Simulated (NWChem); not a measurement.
System: BNH4OCl2; SMILES of its parts N.OB(Cl)Cl

Input file for NWChem:

```
start job
memory heap 200 mb stack 900 mb global 1100 mb
geometry units angstroms noautoz
  B     -0.311474     0.000218     0.164478
  Cl     0.791998     1.488225    -0.020251
  Cl     0.671106    -1.578355     0.077395
  O     -1.264442     0.069796     1.180626
  H     -0.857568     0.071379     2.051336
  N     -1.200168    -0.006903    -1.187615
  H     -1.825242    -0.816269    -1.178540
  H     -0.597599    -0.057910    -2.010110
  H     -1.756458     0.850106    -1.232077
end
basis spherical
  B library 6-31g*
  Cl library 6-31g*
  O library 6-31g*
  H library 6-31g*
  N library 6-31g*
end
dft
  xc m06-2x
  grid xfine
  iterations 150
  mulliken
end
task dft gradient
```

Parts of the log:

```
             Northwest Computational Chemistry Package (NWChem) 7.3.0
             --------------------------------------------------------

 C1  symmetry detected

                             Geometry "geometry" -> ""
                             -------------------------

 Output coordinates in angstroms (scale by  1.889725989 to convert to a.u.)

  No.       Tag          Charge          X              Y              Z
 ---- ---------------- ---------- -------------- -------------- --------------
    1 B                    5.0000    -0.30564123    -0.00012465     0.15917935
    2 Cl                  17.0000     0.73631874     1.53541006     0.00953760
    3 Cl                  17.0000     0.73646704    -1.53510468     0.00822814
    4 O                    8.0000    -1.24655610    -0.00095524     1.18885133
    5 H                    1.0000    -0.82813688    -0.01139323     2.05401100
    6 N                    7.0000    -1.21186188     0.00129993    -1.18124794
    7 H                    1.0000    -1.80471159    -0.83195237    -1.19089199
    8 H                    1.0000    -0.61911178     0.00062198    -2.01241338
    9 H                    1.0000    -1.80170990     0.83669800    -1.19069496

 Effective nuclear repulsion energy (a.u.)     285.6867676636

                                 NWChem DFT Module
                                 -----------------

 Summary of "ao basis" -> "ao basis" (spherical)
 ------------------------------------------------------------------------------
       Tag                 Description            Shells   Functions and Types
 ---------------- ------------------------------  ------  ---------------------
 B                           6-31g*                  6       14   3s2p1d
 Cl                          6-31g*                  8       18   4s3p1d
 O                           6-31g*                  6       14   3s2p1d
 H                           6-31g*                  2        2   2s
 N                           6-31g*                  6       14   3s2p1d

            General Information
            -------------------
          SCF calculation type: DFT
          Wavefunction type:  closed shell.
          No. of atoms     :     9
          No. of electrons :    58
           Alpha electrons :    29
            Beta electrons :    29
          Charge           :     0
          Spin multiplicity:     1
          Use of symmetry is: off; symmetry adaption is: off
          Maximum number of iterations: 150
          AO basis - number of functions:    86
                     number of shells:    42
          Convergence on energy requested:  1.00D-06
          Convergence on density requested:  1.00D-05
          Convergence on gradient requested:  5.00D-04

              XC Information
              --------------
                       M06-2X Method XC Functional
                     Hartree-Fock (Exact) Exchange  0.540
                        M06-2X Exchange Functional  1.000
                      M06-2X Correlation Potential  1.000

             Grid Information
             ----------------
          Grid used for XC integration:  xfine
          Radial quadrature: Mura-Knowles
          Angular quadrature: Lebedev.
          Tag              B.-S. Rad. Rad. Pts. Rad. Cut. Ang. Pts.
          ---              ---------- --------- --------- ---------
          B                   0.85      100           8.0      1454
          Cl                  1.00      125          10.0      1454
          O                   0.60      100          10.0      1454
          H                   0.35      100          11.0      1202
          N                   0.65      100          10.0      1454
          Grid pruning is: on
          Number of quadrature shells:   950
          Spatial weights used:  Erf1

      Superposition of Atomic Density Guess
      -------------------------------------

 Sum of atomic energies:       -1074.46827456

      Non-variational initial energy
      ------------------------------

 Total energy =   -1076.377351
 1-e energy   =   -2050.354347
 2-e energy   =     688.290229
 HOMO         =      -0.403873
 LUMO         =       0.113257

     ---------------------------------------------
      Total Density - Mulliken Population Analysis
     ---------------------------------------------

    Atom       Charge   Shell Charges
 -----------   ------   -------------------------------------------------------
    1 B    5     4.20   2.00  0.51  0.96  0.29  0.33  0.12
    2 Cl  17    17.43   2.00  2.00  5.98  1.39  3.76  0.55  1.75  0.01
    3 Cl  17    17.43   2.00  2.00  5.98  1.39  3.76  0.55  1.75  0.01
    4 O    8     8.94   2.00  0.93  3.15  0.90  1.94  0.01
    5 H    1     0.46   0.36  0.10
    6 N    7     7.89   2.00  0.79  2.51  0.81  1.75  0.02
    7 H    1     0.55   0.40  0.15
    8 H    1     0.55   0.40  0.15
    9 H    1     0.55   0.40  0.15

   convergence    iter        energy       DeltaE   RMS-Dens  Diis-err
 ---------------- ----- ----------------- --------- --------- ---------
 d= 0,ls=0.0,diis     1  -1077.5540240730 -1.36D+03  1.35D-02  7.07D-01
 d= 0,ls=0.0,diis     2  -1077.5876122749 -3.36D-02  5.84D-03  5.96D-01
 d= 0,ls=0.0,diis     3  -1077.6470519228 -5.94D-02  9.19D-04  1.08D-02
 d= 0,ls=0.0,diis     4  -1077.6480418590 -9.90D-04  4.08D-04  1.12D-03
 d= 0,ls=0.0,diis     5  -1077.6481763593 -1.35D-04  9.10D-05  8.00D-05
  Resetting Diis
 d= 0,ls=0.0,diis     6  -1077.6481859610 -9.60D-06  2.32D-05  2.59D-06
 d= 0,ls=0.0,diis     7  -1077.6481863108 -3.50D-07  7.76D-06  3.20D-07

         Total DFT energy =    -1077.648186310805
      One electron energy =    -2054.916731022508
           Coulomb energy =      769.218091630653
    Exchange-Corr. energy =      -77.636314582508
 Nuclear repulsion energy =      285.686767663559

 Numeric. integr. density =       58.000000167262

                       DFT Final Molecular Orbital Analysis
                       ------------------------------------

 Vector   27  Occ=2.000000D+00  E=-3.575001D-01
              MO Center=  5.1D-01, -1.3D-02,  7.1D-02, r^2= 3.7D+00
   Bfn.  Coefficient  Atom+Function         Bfn.  Coefficient  Atom+Function
  ----- ------------  ---------------      ----- ------------  ---------------
    41      0.474754  3 Cl pz                23      0.469606  2 Cl pz
    45      0.263565  3 Cl pz                27      0.260602  2 Cl pz
    53     -0.188841  4 O  px                37     -0.184607  3 Cl pz
    19     -0.182615  2 Cl pz                57     -0.151824  4 O  px
    72      0.125614  6 N  s                  9      0.096469  1 B  pz

 Vector   28  Occ=2.000000D+00  E=-3.435517D-01
              MO Center=  4.0D-01,  1.8D-02,  1.6D-01, r^2= 3.8D+00
   Bfn.  Coefficient  Atom+Function         Bfn.  Coefficient  Atom+Function
  ----- ------------  ---------------      ----- ------------  ---------------
    23      0.415272  2 Cl pz                41     -0.408473  3 Cl pz
    54     -0.270876  4 O  py                27      0.243712  2 Cl pz
    45     -0.239826  3 Cl pz                22     -0.235900  2 Cl py
    40     -0.234892  3 Cl py                58     -0.208710  4 O  py
    19     -0.161105  2 Cl pz                37      0.158459  3 Cl pz

 Vector   29  Occ=2.000000D+00  E=-3.288970D-01
              MO Center=  5.8D-01,  7.4D-03,  9.1D-02, r^2= 3.7D+00
   Bfn.  Coefficient  Atom+Function         Bfn.  Coefficient  Atom+Function
  ----- ------------  ---------------      ----- ------------  ---------------
    21      0.363716  2 Cl px                39     -0.361450  3 Cl px
    22     -0.326077  2 Cl py                40     -0.325830  3 Cl py
    25      0.205852  2 Cl px                43     -0.204608  3 Cl px
    26     -0.191033  2 Cl py                44     -0.190954  3 Cl py
    54      0.181590  4 O  py                23     -0.159639  2 Cl pz

 Vector   30  Occ=0.000000D+00  E= 6.601334D-02
              MO Center= -1.4D+00,  1.3D-03, -1.4D+00, r^2= 3.7D+00
   Bfn.  Coefficient  Atom+Function         Bfn.  Coefficient  Atom+Function
  ----- ------------  ---------------      ----- ------------  ---------------
    72      1.533866  6 N  s                 84     -0.909191  8 H  s
    82     -0.866795  7 H  s                 86     -0.866513  9 H  s
    75     -0.359295  6 N  pz                 6      0.333381  1 B  s
    73     -0.263564  6 N  px                66     -0.223274  5 H  s
    56      0.210178  4 O  s                 68      0.197301  6 N  s

 Vector   31  Occ=0.000000D+00  E= 1.255422D-01
              MO Center= -8.1D-01,  3.4D-03, -8.3D-01, r^2= 5.1D+00
   Bfn.  Coefficient  Atom+Function         Bfn.  Coefficient  Atom+Function
  ----- ------------  ---------------      ----- ------------  ---------------
    84      1.206416  8 H  s                  6     -0.838274  1 B  s
    86     -0.763090  9 H  s                 82     -0.739905  7 H  s
    73     -0.611284  6 N  px                66      0.557218  5 H  s
    75      0.479272  6 N  pz                56     -0.398801  4 O  s
    42      0.364654  3 Cl s                  7     -0.359319  1 B  px

 Vector   32  Occ=0.000000D+00  E= 1.283551D-01
              MO Center= -1.7D+00, -3.4D-03, -1.1D+00, r^2= 3.2D+00
   Bfn.  Coefficient  Atom+Function         Bfn.  Coefficient  Atom+Function
  ----- ------------  ---------------      ----- ------------  ---------------
    82      1.350798  7 H  s                 86     -1.337206  9 H  s
    74      0.956619  6 N  py                70      0.358302  6 N  py
     8      0.277012  1 B  py                 4      0.194358  1 B  py
    24     -0.182083  2 Cl s                 42      0.172221  3 Cl s
    25      0.154186  2 Cl px                43     -0.150293  3 Cl px

     ---------------------------------------------
      Total Density - Mulliken Population Analysis
     ---------------------------------------------

    Atom       Charge   Shell Charges
 -----------   ------   -------------------------------------------------------
    1 B    5     4.66   2.00  0.51  1.38  0.23  0.41  0.14
    2 Cl  17    17.26   2.00  2.00  5.98  1.37  3.63  0.57  1.70  0.02
    3 Cl  17    17.26   2.00  2.00  5.98  1.37  3.63  0.57  1.70  0.02
    4 O    8     8.64   2.00  0.88  2.94  0.94  1.86  0.02
    5 H    1     0.56   0.46  0.10
    6 N    7     7.86   2.00  0.78  2.55  0.87  1.64  0.03
    7 H    1     0.59   0.48  0.11
    8 H    1     0.58   0.48  0.10
    9 H    1     0.59   0.48  0.11

     -------------------------------------------
      Total Density - Lowdin Population Analysis
     -------------------------------------------

    Atom       Charge   Shell Charges
 -----------   ------   -------------------------------------------------------
    1 B    5     5.30   1.98  0.40  1.29  0.33  0.97  0.35
    2 Cl  17    17.14   2.00  1.99  5.91  1.14  3.38  0.66  2.04  0.02
    3 Cl  17    17.14   2.00  1.99  5.91  1.14  3.38  0.66  2.04  0.02
    4 O    8     8.35   1.99  0.83  2.79  0.67  2.04  0.03
    5 H    1     0.65   0.44  0.22
    6 N    7     7.30   1.99  0.71  2.37  0.52  1.66  0.05
    7 H    1     0.70   0.46  0.25
    8 H    1     0.70   0.46  0.25
    9 H    1     0.70   0.46  0.25

     Multipole analysis of the density
     ---------------------------------

     L   x y z        total         alpha         beta         nuclear
     -   - - -        -----         -----         ----         -------
     0   0 0 0     -0.000000    -29.000000    -29.000000     58.000000

     1   1 0 0     -1.727129     -0.863564     -0.863564     -0.000000
     1   0 1 0     -0.006043     -0.003021     -0.003021     -0.000000
     1   0 0 1     -1.213310     -0.606655     -0.606655      0.000000

     2   2 0 0    -31.335609   -103.494828   -103.494828    175.654046
     2   1 1 0      0.002417     -0.001717     -0.001717      0.005852
     2   1 0 1      4.575416     -1.253644     -1.253644      7.082704
     2   0 2 0    -36.874086   -164.013042   -164.013042    291.151998
     2   0 1 1     -0.040583      0.008011      0.008011     -0.056606
     2   0 0 2    -24.865547    -70.120642    -70.120642    115.375736

            General Information
            -------------------
          SCF calculation type: DFT
          Wavefunction type:  closed shell.
          No. of atoms     :     9
          No. of electrons :    58
           Alpha electrons :    29
            Beta electrons :    29
          Charge           :     0
          Spin multiplicity:     1
          Use of symmetry is: off; symmetry adaption is: off
          Maximum number of iterations: 150
          AO basis - number of functions:    86
                     number of shells:    42
          Convergence on energy requested:  1.00D-06
          Convergence on density requested:  1.00D-05
          Convergence on gradient requested:  5.00D-04

              XC Information
              --------------
                       M06-2X Method XC Functional
                     Hartree-Fock (Exact) Exchange  0.540
                        M06-2X Exchange Functional  1.000
                      M06-2X Correlation Potential  1.000

             Grid Information
             ----------------
          Grid used for XC integration:  xfine
          Radial quadrature: Mura-Knowles
          Angular quadrature: Lebedev.
          Tag              B.-S. Rad. Rad. Pts. Rad. Cut. Ang. Pts.
          ---              ---------- --------- --------- ---------
          B                   0.85      100           8.0      1454
          Cl                  1.00      125          10.0      1454
          O                   0.60      100          10.0      1454
          H                   0.35      100          11.0      1202
          N                   0.65      100          10.0      1454
          Grid pruning is: on
          Number of quadrature shells:   950
          Spatial weights used:  Erf1

          Convergence Information
          -----------------------
          Convergence aids based upon iterative change in
          total energy or number of iterations.
          Levelshifting, if invoked, occurs when the
          HOMO/LUMO gap drops below (HL_TOL):  1.00D-02
          DIIS, if invoked, will attempt to extrapolate
          using up to (NFOCK): 10 stored Fock matrices.

                    Damping( 0%)  Levelshifting(0.5)       DIIS
                  --------------- ------------------- ---------------
          dE  on:    start            ASAP                start
          dE off:    2 iters        150 iters           150 iters

                            NWChem DFT Gradient Module
                            --------------------------

  charge          =   0.00
  wavefunction    = closed shell

                         DFT ENERGY GRADIENTS

    atom               coordinates                        gradient
                 x          y          z           x          y          z
   1 B      -0.577578  -0.000236   0.300805    0.000245  -0.000028  -0.001320
   2 Cl      1.391441   2.901504   0.018023   -0.001155  -0.001526  -0.000065
   3 Cl      1.391721  -2.900927   0.015549   -0.001146   0.001556  -0.000057
   4 O      -2.355649  -0.001805   2.246603    0.002885   0.000006   0.004037
   5 H      -1.564952  -0.021530   3.881518   -0.002132   0.000006  -0.003967
   6 N      -2.290087   0.002457  -2.232235    0.000518  -0.000035   0.001011
   7 H      -3.410410  -1.572162  -2.250460    0.000203  -0.000327  -0.000049
   8 H      -1.169952   0.001175  -3.802910    0.000355   0.000005   0.000463
   9 H      -3.404738   1.581130  -2.250087    0.000227   0.000342  -0.000054
```

Level: M06-2X/6-31G* (spherical d). Structure relaxed at the PBE0/def2-SVP level.
